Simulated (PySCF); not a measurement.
Match the calculated data to a structure.

All candidates are C7H10.

- Rotational structure: rotational constants A, B, C: 5.593, 1.715, 1.548 GHz [GFN2-xTB]
- UV, first state: lowest singlet excitation: 6.91 eV (179 nm, f = 0.587) [TDDFT wB97X-D/def2-SVPD]
- Triplet: lowest triplet excitation (Tamm–Dancoff): 4.44 eV [TDA wB97X-D/def2-SVPD]
- Dipole: 0.57 D [wB97X-D/def2-SVPD]
- Polarisability: 81.6 au [wB97X-D/def2-SVPD]

Gas-phase values; electronic properties from PySCF, density fitting. Levels stand in brackets. Isolated species at its GFN2-xTB geometry (one conformer only).

**Question.** Which candidate is it?
A. `C=C[C@H]1CC12CC2`
B. `C=C1CC/C1=C\C`
C. `CC1=CCC=CC1`
D. `C=CC(=C)/C=C\C`

**Answer.** A. It is `C=C[C@H]1CC12CC2`. Numbering: `[CH2:1]=[CH:2][C@H:3]1[CH2:4][C:5]12[CH2:6][CH2:7]2`. Its formula, C7H10, gives 3 degrees of unsaturation: 2 rings and 1 π bond in the structure found. The optimised geometry has point group C1 and is an asymmetric top.

The others, at the same levels:
- `C=C1CC/C1=C\C` fails: its computed lowest singlet excitation is 5.22 eV (237 nm, f = 0.403) (against 6.91 eV), lowest triplet excitation (Tamm–Dancoff) is 3.05 eV (against 4.44 eV) and static isotropic polarisability is 86.1 au (against 81.6 au).
- `C=CC(=C)/C=C\C` fails: its computed lowest singlet excitation is 5.47 eV (227 nm, f = 0.299) (against 6.91 eV), lowest triplet excitation (Tamm–Dancoff) is 3.25 eV (against 4.44 eV) and static isotropic polarisability is 87.4 au (against 81.6 au).
- `CC1=CCC=CC1` fails: its computed lowest singlet excitation is 6.24 eV (199 nm, f = 0.003) (against 6.91 eV), static isotropic polarisability is 79.1 au (against 81.6 au) and rotational constant A is 4.892 GHz (against 5.593 GHz).

Each candidate is one conformer, not necessarily the lowest. The conformers computed, where there is a choice (atom-mapped SMILES and torsion angles):
- `[CH2:1]=[CH:2][C@H:3]1[CH2:4][C:5]12[CH2:6][CH2:7]2`: C1–C2–C3–C4 145°
- `[CH2:1]=[CH:2][C:3](=[CH2:4])/[CH:5]=[CH:6]\[CH3:7]`: C1–C2–C3–C4 168°, C2–C3–C5–C6 -63°

Cost: 4 timed runs behind this (TDDFT wB97X-D/def2-SVPD; inputs of 17 atoms) needed 32 to 71 s of wall time each, on one thread of Arm Neoverse N1 (where recorded). Some hosts were shared, so the times are rough.
